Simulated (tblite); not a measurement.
C7H9O (doublet state).
Z-matrix (Å and degrees, GFN2-xTB geometry), rows numbered from 1:
```
O 
C   1  1.3923
C   2  1.5524  1  115.83
C   3  1.5041  2   88.17  1  -112.48
C   4  1.4961  3  124.66  2   109.92
C   5  1.5080  4  102.64  3  -106.00
C   6  1.3273  5  112.87  4    -2.06
C   7  1.4959  6  111.35  5    -0.03
H   1  0.9655  2  108.53  3    58.66
H   2  1.0916  1  105.88  3   128.39
H   3  1.0893  2  112.98  1   131.25
H   3  1.0926  2  115.29  1     5.50
H   5  1.0950  4  112.83  3    15.42
H   5  1.0971  4  112.13  3   136.02
H   6  1.0771  5  121.13  4   179.31
H   7  1.0764  6  126.34  5  -179.17
H   8  1.0901  2  112.93  1  -126.72
```

Structure optimised with GFN2-xTB, isolated species. This method treats the open shell by occupation alone, without spin polarisation.

Take the most abundant isotopes and a rigid rotor. The values belong to one conformer with, in the numbering `[OH:1][C@@H:2]1[CH2:3][C:4]2[CH2:5][CH:6]=[CH:7][C@H:8]12`, H–O1–C2–C3 59°.

**Question.** What are A, B and C (GHz)?

**Answer.** Ia = 143.41, Ib = 233.24, Ic = 292.64 u·Å²; 505379 MHz·u·Å²/I gives 3524, 2167 and 1727 MHz, that is A = 3.5239, B = 2.1668, C = 1.7270 GHz.

**Question.** What kind of rotor is it?

**Answer.** An asymmetric top: κ = (2 × 2167 − 3524 − 1727)/(3524 − 1727) = -0.51.

**Question.** What does the inertial defect say?

**Answer.** Not planar: Δ = Ic − Ia − Ib = -84.02 u·Å². For a rigid frame Δ = −2 Σ m c², so Σ m c² = 42.01 u·Å² lies off the ab plane: 12.16 from hydrogen and 29.85 from heavier atoms. The atom farthest from that plane is 2.07 Å away.

**Question.** Give the coordinates in the principal-axis frame, origin at the centre of mass.

**Answer.** The sense of each axis is arbitrary; atoms in the order of the calculation.
```tsv
atom	mass (u)	a (Å)	b (Å)	c (Å)
O1	15.995	1.752	0.912	-0.733
C2	12.000	1.432	0.034	0.299
C3	12.000	0.982	-1.386	-0.136
C4	12.000	-0.390	-1.059	0.387
C5	12.000	-1.597	-0.842	-0.470
C6	12.000	-1.786	0.652	-0.401
C7	12.000	-0.900	1.249	0.387
C8	12.000	0.044	0.259	0.991
H9	1.008	0.980	1.010	-1.304
H10	1.008	2.283	0.054	0.983
H11	1.008	1.499	-2.180	0.402
H12	1.008	1.050	-1.590	-1.207
H13	1.008	-1.461	-1.203	-1.495
H14	1.008	-2.484	-1.351	-0.070
H15	1.008	-2.586	1.137	-0.935
H16	1.008	-0.845	2.302	0.601
H17	1.008	0.120	0.354	2.074
```

**Question.** Where do the levels up to J = 3 lie, in cm⁻¹?

**Answer.** Above 0(0,0):
J = 1: 1(0,1) 0.1299, 1(1,1) 0.1752, 1(1,0) 0.1898
J = 2: 2(0,2) 0.3866, 2(1,2) 0.4202, 2(1,1) 0.4643, 2(2,1) 0.6001, 2(2,0) 0.6031
J = 3: 3(0,3) 0.7649, 3(1,3) 0.7862, 3(1,2) 0.8738, 3(2,2) 0.9897, 3(2,1) 1.0041, 3(3,1) 1.2545, 3(3,0) 1.2549
The levels of one J sum to (2J + 1)J(J + 1)(A + B + C)/3.

For this open shell read J as N, the rotation without spin; fine and hyperfine splittings come on top. Its GFN2-xTB frequencies are all real (lowest 76 cm⁻¹). Zero-point vibration and centrifugal distortion are left out.

These are computed values.

Wall time of the runs with 17 atoms in the input: GFN2-xTB geometry optimisation, 0.34 s; GFN2-xTB harmonic vibrations run, 0.86 s. They ran on one thread of AMD EPYC. This isn't a like-for-like benchmark. The hosts were shared, so the times are rough.
